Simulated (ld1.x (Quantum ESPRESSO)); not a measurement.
# Transferability test, PAW potential for Zn (Z = 30)

```
Element                 : Zn (Z = 30)
Generator               : ld1.x (Quantum ESPRESSO) 7.5
Type                    : PAW
Functional              : LDA (PZ)
Relativity              : scalar-relativistic
Frozen core             : [Ne]
Valence charge          : 20
Reference configuration : 3s2 3p6 3d10 4s2 4p0
Partial waves           : 3s (bound): rcut 0.90, rcutus 1.05 bohr; 4s (bound): rcut 0.90, rcutus 1.05 bohr; 3p (bound): rcut 1.30, rcutus 1.45 bohr; 4p (bound, empty): rcut 1.30, rcutus 1.45 bohr; 3d (bound): rcut 1.45, rcutus 1.60 bohr; 3d channel at 1.25 Ry: rcut 1.45, rcutus 1.60 bohr; 4f channel at 0.3 Ry: rcut 1.20, rcutus 1.65 bohr; 4f channel at 1.7 Ry: rcut 1.20, rcutus 1.65 bohr
Local potential         : all-electron potential smoothed inside 0.85 bohr (lloc = -2)
Core correction         : a·sin(br)/r model core, default radius (ld1.x builds one for every PAW set, though the input has nlcc=.false.)
Augmentation charge     : PSQ, radius 1.00 bohr
```

Energies are relative to the spin-unpolarised reference configuration 3s2 3p6 3d10 4s2 4p0; without spin polarisation the order of configurations can differ from experiment. Not all tests gave a result: test run stopped at test 7 of 9 (negative rho), 3 before it not solved. Left out of the table: 3s2 3p6 3d9 4s0 4p0 (solver errors, printed error -4570 eV); 3s2 3p6 3d9 4s2 4p0 (solver errors, printed error -5041 eV); 3s2 3p6 3d8 4s0 4p0 (solver errors, printed error -4183 eV).

Its overlap operator is not positive definite in a basis up to 400 Ry (lowest eigenvalue p -1.33, f -6.59), so the file is unfit for use: the generalised eigenproblem breaks down once the basis is large enough, and its test numbers describe a broken file.

```
 valence configuration  charge  ΔE all-electron (eV)  error AE − PS (meV)
  3s2 3p6 3d10 4s1 4p0      +1                10.190                 -1.1
  3s2 3p6 3d10 4s0 4p0      +2                28.959                 -4.9
3s2 3p6 3d10 4s1.5 4p0    +0.5                 4.078                 -0.4
```

Levels in the configuration 3s2 3p6 3d10 4s0 4p0:

```
level  all-electron (eV)  pseudo (eV)
   3s           -149.600     -149.612
   3p           -104.257     -104.273
   3d            -31.222      -31.232
```

The ghost test of this file was not conclusive.

Cost: the run behind this took 2.3 s (wall time) on one thread (processor not recorded).
